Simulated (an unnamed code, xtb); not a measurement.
One start relaxed at several levels (xtb for GFN2-xTB, else the unnamed code in def2-TZVP with def2 ECPs; the unnamed code runs restricted): [Zr(OH)3]+ (intended: SMILES [OH][Zr+]([OH])[OH]), all coordinates scaled by 1.25.

```xyz
7

Zr     0.0606     0.0334     0.0398
O     -0.0966     1.0614    -1.9919
H     -0.2457     1.5422    -3.0911
O      1.6347     0.6090     1.5983
H      2.4446     0.8013     2.4755
O     -1.4584    -1.6094     0.4916
H     -2.3393    -2.4377     0.4777
```
Charge +1, spin multiplicity 1.

Bonds are judged by distance (1.2 times the sum of covalent radii, 1.32 for bridging hydrogen, 1.5 where pieces are held stiffly; atoms across a flat four-ring of two O, N, S or halogen bridges, and doubly bridged s-block atoms, are not joined).

```tsv
level	first stationary point	lowering from it (kcal/mol)	final structure	point group	O–Zr bonds (Å)	O–H bonds (Å)	lowest mode (cm⁻¹)	rough cost (core-s, shared machine)
GFN2-xTB	minimum	0.0	same bonds	D3h	1.828	0.966	76	-
PBE	minimum	0.0	same bonds	C3v	1.882	0.971	134	100
PBE0	minimum	0.0	same bonds	C3v	…	…	…	200
```

**Question.** Estimate the withheld PBE0 entries.

**Answer.** 
- PBE0, O–Zr bonds (Å): 1.868
- PBE0, O–H bonds (Å): 0.960
- PBE0, lowest mode (cm⁻¹): 125
